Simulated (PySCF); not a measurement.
F3OSi, charge -1, singlet, at a GFN2-xTB geometry (a state made from the parent by changing its charge) (in this run its highest filled SCF level lies above zero, so its values depend strongly on the basis, on diffuse functions most of all); PySCF with DF-B3LYP/STO-3G.

Here is a job for PySCF.
```python
from pyscf import gto, scf, dft

mol = gto.M(
    atom='''
O     1.68604415   -0.18233265    0.20883103
Si    0.18845408   -0.02037985    0.02334165
F    -0.41733793    1.45603699   -0.31194062
F    -0.81254396   -0.40873416    1.25069193
F    -0.56197481   -0.85352738   -1.16068814
''',
    basis='sto-3g',
    charge=-1,
    verbose=4,
)

mf = dft.RKS(mol)
mf.xc = 'b3lyp'
mf = mf.density_fit(auxbasis='def2-universal-jkfit')
mf.kernel()
```

Problem. What does PySCF print? Leave out banner, timings and long lists.

Solution. 
```
PySCF version 2.14.0

[INPUT] verbose = 4
[INPUT] num. atoms = 5
[INPUT] num. electrons = 50
[INPUT] charge = -1
[INPUT] spin (= nelec alpha-beta = 2S) = 0
[INPUT] symmetry False subgroup None
[INPUT] Mole.unit = angstrom
[INPUT] Symbol           X                Y                Z      unit          X                Y                Z       unit  Magmom
[INPUT]  1 O      1.686044150000  -0.182332650000   0.208831030000 AA    3.186161677425  -0.344558772066   0.394633453011 Bohr   0.0
[INPUT]  2 Si     0.188454080000  -0.020379850000   0.023341650000 AA    0.356126598257  -0.038512334960   0.044109325795 Bohr   0.0
[INPUT]  3 F     -0.417337930000   1.456036990000  -0.311940620000 AA   -0.788654389093   2.751511138336  -0.589482338927 Bohr   0.0
[INPUT]  4 F     -0.812543960000  -0.408734160000   1.250691930000 AA   -1.535485548570  -0.772395620154   2.363465213904 Bohr   0.0
[INPUT]  5 F     -0.561974810000  -0.853527380000  -1.160688140000 AA   -1.061978479804  -1.612932988018  -2.193382700631 Bohr   0.0

nuclear repulsion = 255.961250633108
number of shells = 17
number of NR pGTOs = 87
number of NR cGTOs = 29
basis = sto-3g
ecp = {}

******** <class 'pyscf.df.df_jk.DFRKS'> ********
method = DFRKS
initial guess = minao
damping factor = 0
level_shift factor = 0
DIIS = <class 'pyscf.scf.diis.CDIIS'>
diis_start_cycle = 1
diis_space = 8
diis_damp = 0
SCF conv_tol = 1e-09
SCF conv_tol_grad = None
SCF max_cycles = 50
direct_scf = False
XC library pyscf.dft.libxc version 7.1.2
    S. Lehtola, C. Steigemann, M. J. T. Oliveira, and M. A. L. Marques,  SoftwareX 7, 1–5 (2018)
XC functionals = b3lyp
    P. J. Stephens, F. J. Devlin, C. F. Chabalowski, and M. J. Frisch,  J. Phys. Chem. 98, 11623 (1994)
radial grids:
    Treutler-Ahlrichs [JCP 102, 346 (1995); DOI:10.1063/1.469408] (M4) radial grids

becke partition: Becke, JCP 88, 2547 (1988); DOI:10.1063/1.454033
pruning grids: <function nwchem_prune>
grids dens level: 3
symmetrized grids: False
atomic radii adjust function: <function treutler_atomic_radii_adjust>
small_rho_cutoff = 0
Set gradient conv threshold to 3.16228e-05
Initial guess from minao.
tot grids = 76048
******** <class 'pyscf.df.df.DF'> ********
auxbasis = def2-universal-jkfit
init E= -655.836022346086
  HOMO = -0.453006705597631  LUMO = 0.0100667274587781  gap/eV = 12.60087
cycle= 1 E= -655.04702429476  delta_E= 0.789  |g|= 0.852  |ddm|= 2.96
  HOMO = 0.364675826386961  LUMO = 0.571802743303625  gap/eV = 5.63621
cycle= 2 E= -654.135309508172  delta_E= 0.912  |g|=  2.2  |ddm|= 3.76
  HOMO = 0.199302833943224  LUMO = 0.567312304729382  gap/eV = 10.01405
cycle= 3 E= -655.309545475369  delta_E= -1.17  |g|= 0.339  |ddm|=  2.7
  HOMO = 0.243029607032261  LUMO = 0.579841645615725  gap/eV = 9.16512
cycle= 4 E= -655.346941185745  delta_E= -0.0374  |g|= 0.111  |ddm|= 0.637
  HOMO = 0.218658046184792  LUMO = 0.576062578351274  gap/eV = 9.72547
cycle= 5 E= -655.351066763242  delta_E= -0.00413  |g|= 0.00371  |ddm|= 0.158
  HOMO = 0.218015600725298  LUMO = 0.576135880532319  gap/eV = 9.74495
cycle= 6 E= -655.351071671238  delta_E= -4.91e-06  |g|= 0.000212  |ddm|= 0.00605
  HOMO = 0.218065299880288  LUMO = 0.576142464089103  gap/eV = 9.74378
cycle= 7 E= -655.351071687112  delta_E= -1.59e-08  |g|= 1.73e-05  |ddm|= 0.000343
  HOMO = 0.218069010343545  LUMO = 0.576143545202444  gap/eV = 9.74370
cycle= 8 E= -655.351071687218  delta_E= -1.06e-10  |g|= 1.36e-06  |ddm|= 2.73e-05
  HOMO = 0.218069673398253  LUMO = 0.576143560413541  gap/eV = 9.74369
Extra cycle  E= -655.351071687216  delta_E= 2.27e-12  |g|= 2.39e-06  |ddm|= 5.87e-06
converged SCF energy = -655.351071687216
```
